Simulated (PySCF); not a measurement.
C₃H₆FNSi. Atoms are numbered in the order given.

```xyz
12

F      1.9991    -0.1144     1.2210
Si     1.3754     0.0448    -0.2927
N     -0.3509     0.0063    -0.3580
C     -1.3560    -0.9917    -0.3179
C     -2.3937    -0.1575    -0.0336
C     -1.4169     1.0052    -0.0233
H      1.8031     1.3889    -0.7908
H      1.8736    -1.1182    -1.0915
H     -1.2013    -2.0679    -0.4935
H     -3.4749    -0.2541     0.1000
H     -1.2514     1.5021     0.9565
H     -1.5406     1.7723    -0.8173
```
Charge 0, spin multiplicity 1.

Coordinates come from a PBE-D3(BJ)/def2-SVP optimisation. This is a generated structure with no PubChem entry under its InChIKey; it may be hypothetical. Other conformers were not sampled.

Method: PBE/def2-TZVP in PySCF.

ESP charges are fitted to the potential on shells at 1.4 to 2.0 van der Waals radii. Atomic charges (e):

| atom | Löwdin | ESP fit | meta-Löwdin |
|---|---|---|---|
| F1 | -0.02 | -0.24 | [?] |
| Si2 | 0.10 | 0.42 | [?] |
| N3 | 0.08 | -0.07 | -0.37 |
| C4 | -0.19 | -0.21 | [?] |
| C5 | -0.20 | -0.26 | [?] |
| C6 | -0.22 | -0.10 | -0.10 |
| H7 | -0.04 | -0.08 | -0.10 |
| H8 | -0.04 | -0.06 | -0.10 |
| H9 | 0.13 | 0.20 | 0.13 |
| H10 | 0.13 | 0.18 | [?] |
| H11 | 0.14 | 0.13 | 0.13 |
| H12 | 0.14 | 0.10 | 0.13 |

Q: What belongs in the gaps? (Estimate from the structure and the level; the computed values follow.)

A: 
- F1, meta-Löwdin: -0.50
- Si2, meta-Löwdin: 0.92
- C4, meta-Löwdin: -0.03
- C5, meta-Löwdin: -0.22
- H10, meta-Löwdin: 0.13

Computed Mayer and Wiberg (Löwdin basis) orders of the bonds:
```json
[
 {"bond": "F1–Si2", "Mayer": "1.12", "Wiberg": "1.70"},
 {"bond": "Si2–N3", "Mayer": "1.21", "Wiberg": "1.39"},
 {"bond": "N3–C4", "Mayer": "1.06", "Wiberg": "1.34"},
 {"bond": "C4–C5", "Mayer": "1.75", "Wiberg": "1.92"},
 {"bond": "N3–C6", "Mayer": "0.95", "Wiberg": "1.15"},
 {"bond": "C5–C6", "Mayer": "1.03", "Wiberg": "1.21"},
 {"bond": "Si2–H7", "Mayer": "0.93", "Wiberg": "0.93"},
 {"bond": "Si2–H8", "Mayer": "0.93", "Wiberg": "0.93"},
 {"bond": "C4–H9", "Mayer": "0.95", "Wiberg": "0.88"},
 {"bond": "C5–H10", "Mayer": "0.95", "Wiberg": "0.88"},
 {"bond": "C6–H11", "Mayer": "0.93", "Wiberg": "0.87"},
 {"bond": "C6–H12", "Mayer": "0.93", "Wiberg": "0.87"}
]
```
